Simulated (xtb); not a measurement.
The xtb input, for the 1,4-dioxane cation set to five unpaired electrons (a sextet, which is an excited spin state; the ground state is a doublet):
```
$ xtb mol.xyz --gfn 1 --chrg 1 --uhf 5 --json

# file mol.xyz
14

C      1.24838121     0.56633122     0.05490556
C      0.95109126    -0.88057717     0.44967831
O     -0.15829135    -1.41723176    -0.19263771
C     -1.10562953    -0.50305209    -0.63774859
C     -1.09384294     0.81729805     0.13316473
O      0.15829135     1.41723176     0.19263771
H      2.07764636     0.99644659     0.62759449
H      1.55719393     0.55712742    -1.01008607
H      1.79779810    -1.55014425     0.26147632
H      0.76493273    -0.88889739     1.54280820
H     -0.89358449    -0.26296187    -1.69937506
H     -2.08246681    -0.99858341    -0.60791300
H     -1.79297765     1.55228106    -0.28115781
H     -1.42854218     0.59473184     1.16665293
```

Task: What does this run give for the partial charges in atom order, total energy?

Result: 
```json
{
 "partial_charges_in_atom_order": "C1 0.28, C2 0.28, O3 -0.22, C4 0.28, C5 0.28, O6 -0.22, H7 0.06, H8 0.01, H9 0.06, H10 0.01, H11 0.01, H12 0.06, H13 0.06, H14 0.01",
 "total_energy": "-20.8965 Eh"
}
```
